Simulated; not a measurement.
Two members of one family (Oligo(phenylene ethynylene), dithiol), computed with an electronic-structure code in the gas phase. The two geometries come from different levels. Binding counts from free atoms in the multiplicity of their measured ground term, without zero-point energy. The structures are stationary points that may keep the symmetry of their start.

First: SC#Cc1ccc(C#Cc2ccc(C#Cc3ccc(C#Cc4ccc(S)cc4)cc3)cc2)cc1 (singlet, charge 0, r2SCAN-D4/def2-SVP geometry).

```xyz
52

S    10.857    7.719    7.829
C     9.771    6.827    6.908
C     8.891    6.224    6.303
C     7.887    5.518    5.594
C     8.223    4.676    4.506
C     7.238    3.987    3.813
C     5.875    4.108    4.175
C     4.870    3.404    3.467
C     4.000    2.796    2.853
C     2.994    2.095    2.144
C     1.638    2.172    2.545
C     0.652    1.484    1.852
C     0.978    0.690    0.727
C    -0.029   -0.011    0.020
C    -0.902   -0.616   -0.594
C    -1.911   -1.313   -1.301
C    -1.599   -2.062   -2.462
C    -2.588   -2.743   -3.156
C    -3.935   -2.707   -2.721
C    -4.945   -3.403   -3.429
C    -5.821   -4.002   -4.042
C    -6.835   -4.695   -4.751
C    -6.540   -5.400   -5.940
C    -7.533   -6.079   -6.637
C    -8.860   -6.076   -6.168
S   -10.177   -6.913   -6.992
C    -9.166   -5.379   -4.983
C    -8.173   -4.701   -4.289
C    -4.247   -1.962   -1.558
C    -3.258   -1.279   -0.865
C     2.333    0.611    0.328
C     3.319    1.297    1.021
C     5.541    4.950    5.263
C     6.524    5.640    5.958
H    11.991    7.325    7.196
H     9.273    4.573    4.216
H     7.510    3.340    2.974
H     1.375    2.783    3.412
H    -0.391    1.551    2.170
H    -0.562   -2.095   -2.808
H    -2.336   -3.316   -4.052
H    -5.512   -5.407   -6.314
H    -7.276   -6.615   -7.555
H    -9.438   -7.401   -8.012
H   -10.193   -5.369   -4.608
H    -8.421   -4.162   -3.371
H    -5.283   -1.928   -1.212
H    -3.510   -0.706    0.030
H     2.596    0.000   -0.540
H     4.363    1.229    0.704
H     4.492    5.052    5.553
H     6.252    6.287    6.796
```

```csv
level,HOMO (eV),LUMO (eV),gap (eV),binding per atom (eV)
PBE-D4/def2-SVP,-4.83,-2.86,1.97,5.68
PBE0-D4/def2-SVP,-5.66,-2.32,3.34,5.55
```

Second: SC#Cc1ccc(C#Cc2ccc(C#Cc3ccc(C#Cc4ccc(C#Cc5ccc(C#Cc6ccc(S)cc6)cc5)cc4)cc3)cc2)cc1 (singlet, charge 0, PBE-D4/def2-SVP geometry).

Cartesian coordinates in Å:
```
S -15.286 -9.115 -13.691
C -14.180 -8.514 -12.568
C -13.334 -7.998 -11.833
C -12.366 -7.412 -10.974
C -12.203 -7.870 -9.639
C -11.254 -7.294 -8.798
C -10.424 -6.233 -9.252
C -9.458 -5.645 -8.393
C -8.619 -5.134 -7.647
C -7.653 -4.547 -6.789
C -7.391 -5.096 -5.504
C -6.441 -4.522 -4.663
C -5.713 -3.369 -5.064
C -4.747 -2.783 -4.206
C -3.906 -2.275 -3.458
C -2.938 -1.693 -2.598
C -2.475 -0.366 -2.815
C -1.528 0.206 -1.968
C -0.993 -0.525 -0.873
C -0.024 0.055 -0.014
C 0.819 0.559 0.734
C 1.790 1.135 1.594
C 2.714 0.318 2.300
C 3.671 0.884 3.140
C 3.741 2.292 3.321
C 4.712 2.867 4.182
C 5.557 3.366 4.930
C 6.529 3.939 5.792
C 7.690 3.209 6.167
C 8.645 3.773 7.008
C 8.483 5.089 7.519
C 9.455 5.662 8.380
C 10.302 6.160 9.127
C 11.277 6.733 9.986
C 12.517 6.084 10.221
C 13.476 6.647 11.064
C 13.230 7.881 11.705
S 14.391 8.663 12.789
C 11.999 8.537 11.480
C 11.042 7.975 10.636
C 7.319 5.817 7.146
C 6.367 5.256 6.299
C 2.812 3.108 2.619
C 1.863 2.544 1.771
C -1.453 -1.854 -0.660
C -2.407 -2.422 -1.500
C -5.979 -2.817 -6.347
C -6.924 -3.395 -7.191
C -10.589 -5.776 -10.588
C -11.536 -6.352 -11.430
H -15.868 -10.052 -12.881
H -12.839 -8.689 -9.272
H -11.139 -7.656 -7.766
H -7.950 -5.986 -5.180
H -6.246 -4.957 -3.672
H -2.877 0.207 -3.663
H -1.179 1.234 -2.145
H 2.668 -0.772 2.171
H 4.383 0.241 3.677
H 7.827 2.190 5.778
H 9.542 3.200 7.288
H 12.720 5.123 9.727
H 14.429 6.122 11.227
H 15.359 7.710 12.689
H 11.790 9.499 11.974
H 10.086 8.493 10.468
H 7.181 6.836 7.536
H 5.472 5.830 6.018
H 2.856 4.199 2.751
H 1.153 3.186 1.230
H -1.048 -2.428 0.185
H -2.759 -3.449 -1.322
H -5.421 -1.926 -6.670
H -7.118 -2.961 -8.183
H -9.953 -4.957 -10.953
H -11.650 -5.989 -12.461
```

Q: Estimate how these quantities change from the first to the second (second minus first).

A: 
```csv
level,Δ HOMO (eV),Δ LUMO (eV),Δ gap (eV),Δ binding per atom (eV)
PBE-D4/def2-SVP,-0.03,-0.17,-0.14,0.08
PBE0-D4/def2-SVP,-0.01,-0.17,-0.17,0.08
```

Run times: 13 timed runs behind this (inputs of 52 to 76 atoms) took 5.5 s to 4.1 min of wall time each (median 9 s), on one NVIDIA H100 GPU, with 2 to 4 threads of AMD EPYC 7R13. Of these: PBE-D4/def2-SVP single point (5 runs, 52 to 76 atoms), 5.5 to 9.5 s each on one NVIDIA H100 GPU, with 2 to 4 threads; PBE0-D4/def2-SVP single point (5 runs, 52 to 76 atoms), 5.5 to 18 s each on one NVIDIA H100 GPU, with 2 to 4 threads; r2SCAN-D4/def2-SVP relaxation (52 atoms), 3.9 min on one NVIDIA H100 GPU, with 2 threads; PBE-D4/def2-SVP relaxation (76 atoms), 4.1 min on one NVIDIA H100 GPU, with 4 threads. Launch command of the longest: `dft run in.yaml --threads 4 --pin off --events-out ev --progress --plain --max-ram 41984MiB --backend cuda --devices 0, --max-vram 37GiB`. The times give a sense of scale, and aren't a controlled comparison. The hosts and some GPUs were shared with other jobs. The program was a development build.
